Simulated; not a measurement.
Values are calculated unless marked as measured or tabulated.
Isoelectronic series with 8 electrons, all held in the configuration [He] 2s2 2p4, which need not be the ground one along the series. Level of theory: Dirac Kohn-Sham, PBE, spin-unpolarised, spherical densities, point nucleus; open shells fill j = l - 1/2 first (a radial shooting solver on a logarithmic mesh with Libxc functionals). Total energies (hartree) and mean radii <r> (bohr):

ion,E (hartree),2p3/2,2p1/2,2s1/2,1s1/2
O,-75.00273,1.267,1.264,1.139,0.1995
S8+,-366.29965,0.4056,0.4037,0.4514,0.09669
Cr16+,-885.86824,0.2449,0.2424,0.2795,0.06340
Ge24+,-1639.07940,0.1754,0.1722,0.2013,0.04690
Zr32+,-2634.17961,0.1365,0.1325,0.1563,0.03699
Cd40+,-3882.67765,0.1115,0.1068,0.1268,0.03034
Ba48+,-5400.0923,0.09412,0.08858,0.1059,0.02553
Gd56+,-7207.1000,0.08128,0.07491,0.09012,0.02186
Hf64+,-9331.3062,0.07139,0.06415,0.07771,0.01895
Hg72+,-11810.0617,0.06353,0.05536,0.06759,0.01656
Ra80+,-14695.1534,0.05712,0.04795,0.05909,0.01453
Cm88+,-18061.1268,0.05178,0.04153,0.05174,0.01276
Rf96+,-22021.3892,0.04726,0.03579,0.04523,0.01117
Cn104+,-26763.4138,0.04337,0.03050,0.03927,0.009701

Run times: 14 timed runs behind this took 0.04 to 0.05 s of wall time each (median 0.04 s), on one thread (processor not recorded).
